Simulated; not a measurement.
PBE exchange is replaced step by step with exact exchange (0 % is PBE, 25 % PBE0; no dispersion term), basis def2-SVP. System: `c1ccc(-c2ccc(-c3cccnc3)nc2)nc1`. Total charge 0; singlet. Geometry: PBE-D4/def2-SVP.

Geometry of the singlet:

```
atom   x (Å)   y (Å)   z (Å)
  C1  -1.548   3.722   3.784
  C2  -0.181   3.412   3.762
  C3   0.290   2.479   2.831
  C4  -0.624   1.872   1.938
  C5  -0.200   0.874   0.925
  C6   1.131   0.443   0.756
  C7   1.439  -0.502  -0.224
  C8   0.406  -1.018  -1.040
  C9   0.649  -2.025  -2.103
 C10  -0.428  -2.496  -2.884
 C11  -0.188  -3.443  -3.882
 C12   1.127  -3.899  -4.074
 N13   2.168  -3.466  -3.346
 C14   1.928  -2.558  -2.391
 N15  -0.873  -0.607  -0.882
 C16  -1.158   0.296   0.056
 N17  -1.941   2.177   1.968
 C18  -2.381   3.070   2.859
 H19  -1.961   4.449   4.498
 H20   0.517   3.895   4.464
 H21   1.360   2.228   2.804
 H22   1.940   0.840   1.387
 H23   2.479  -0.834  -0.350
 H24  -1.432  -2.096  -2.677
 H25  -1.009  -3.827  -4.507
 H26   1.353  -4.646  -4.857
 H27   2.813  -2.231  -1.818
 H28  -2.211   0.609   0.158
 H29  -3.466   3.282   2.841
```

| exact exchange (%) | HOMO (eV) | LUMO (eV) | gap (eV) |
| --- | --- | --- | --- |
| 0 | -5.62 | -2.76 | 2.86 |
| 5 | -5.90 | -2.62 | 3.29 |
| 10 | -6.07 | -2.47 | 3.60 |
| 15 | -6.24 | -2.33 | 3.91 |
| 35 | -6.92 | -1.74 | 5.18 |
| 50 | -7.44 | -1.29 | 6.14 |

**Question.** Fit a straight line to the column «gap (eV)» against the share of exact exchange and predict its value at 25 %.

**Answer.** With x = exact exchange (%) and y = gap (eV): mean x = 19.17, mean y = 4.163; Σ(x − x̄)(y − ȳ) = 120.6, Σ(x − x̄)² = 1871; slope b = 0.06446, intercept a = ȳ − b·x̄ = 2.927. The residuals of the fitted rows reach 0.07. At x = 25 the line gives 2.927 + (0.06446 × 25) = 4.54; the run gave 4.55, 0.01 more than the line.

Time and hardware: 7 timed runs behind this (inputs of 29 atoms) needed 8 to 11 s of wall time each (median 10 s), on one NVIDIA H100 GPU, with 2 threads of AMD EPYC 7R13. Among them: PBE-D4/def2-SVP single point, 8 s. Launch command: `dft run in.yaml --threads 2 --pin off --events-out ev --progress --plain --max-ram 32768MiB --backend cuda --devices 0, --max-vram 18GiB`. The hosts and some GPUs were shared, and the program was a development build.
